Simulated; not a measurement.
Fr, 87 electrons, occupied as [Rn] 7s1. Method: scalar-relativistic Kohn-Sham, r2SCAN, spin-polarised, spherical densities, finite nucleus; open shells are filled with parallel spins first (spin-orbit coupling, left out, can overturn this in heavy ions); meta-GGA in the generalised Kohn-Sham scheme; Fermi nuclear charge, rms radius 5.6951 fm; computed with a radial shooting solver on a logarithmic mesh with Libxc functionals.

Normalised radial functions P(r) = r R(r), r in bohr:

```
   r/bohr * 5d up, o 6p down (the largest magnitude, 1.13, reaches the edge; | marks zero, & curves that meet)
 0.001349                             &
 0.001903                             &
 0.002663                             &
 0.003727                             &
 0.005257                             &
 0.007356                             *o
  0.01038                             *o
  0.01452                             * o
  0.02048                             |* o
  0.02866                             | *o
  0.04043                             |  o*
  0.05657                             |o     *
  0.07917                           o |         *
   0.1117                         o   |        *
   0.1563                           o | *
   0.2204                    *        |  o
   0.3084              *              |     o
   0.4351                         *  o|
   0.6088                    o        |              *
   0.8588                       o     |                          *
    1.202                             |      o              *
    1.682                             |          *      o
    2.372                             |  *             o
    3.319                             *        o
    4.682                             *  o
    6.552                             *o
    9.242                             &
    12.93                             &
    18.24                             &
    25.53                             &
```

5d up: eigenvalue -58.932 eV, 2 radial nodes at r = 0.169, 0.470 bohr, <r> = 1.03 bohr, 90 % of the charge inside 1.52 bohr. 6p down: eigenvalue -12.633 eV, 4 radial nodes at r = 0.0641, 0.183, 0.427, 1.01 bohr, <r> = 2.25 bohr, 90 % of the charge inside 3.29 bohr.

Timing: the calculation behind this took 0.4 s on one thread (processor not recorded).
